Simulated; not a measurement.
Compare A (`BCC(Cl)Cl`) with its isomer B (`CCB(Cl)Cl`).

Gas-phase electronic energies from the program, PBE0-D4/def2-TZVP geometries. CCSD(T)/CBS adds triple-zeta CCSD(T) − MP2 to the extrapolated MP2 energy (def2 sets, frozen cores). This one scheme is used for every species. DFT in def2-TZVPP. B3LYP here is the variant with VWN-RPA as its local correlation; programs differ in this. Each species was taken in one conformer, which may not be the lowest.

(1) Which isomer does CCSD(T)/CBS put lower? Give the gap. (Best estimate.)

(2) Give E(B) − E(A) in kJ/mol with B3LYP-D4, MP2/def2-TZVPP, CCSD(T)/def2-SVP, ωB97M-V, PBE0-D4, PBE-D4, B3LYP. (Best estimate.)

(3) Does the order hold for the free energy at 298.15 K (harmonic terms from PBE0-D4)? (Estimate.)

Largest T1 diagnostic: 0.010.

Answers

(1) The program gave: B, by 312.1 kJ/mol.

(2) The calculation gave: B3LYP-D4 -311.0, MP2/def2-TZVPP -321.8, CCSD(T)/def2-SVP -343.0, ωB97M-V -314.5, PBE0-D4 -318.0, PBE-D4 -313.7, B3LYP -312.2. None reverses the order clearly.

(3) The program gave: Yes: G(B) − G(A) = -302.4 kJ/mol, for one conformer each. Modes under 60 cm⁻¹, often nearly free rotors, make the harmonic entropy too high.

From BLYP to BHLYP (50 % exact exchange), in def2-TZVPP and without D4, E(B) − E(A) moves by −8.5 kJ/mol. At CCSD(T), def2-SVP lies −30.9 kJ/mol from the extrapolated value and def2-TZVPP −3.6 kJ/mol.

Wall-clock times of runs on species here (10 atoms): PBE-D4/def2-TZVPP single point (2 runs), 2.5 to 2.7 s each; B3LYP-D4/def2-TZVPP single point (2 runs), 4.8 to 5.5 s each; wB97M-V/def2-TZVPP single point (2 runs), 12 s each; PBE0-D4/def2-TZVP vibrational analysis (2 runs), 2.4 min each. They ran on 4 threads of Arm Neoverse V1. The hosts were shared with other jobs. The program was a development build.
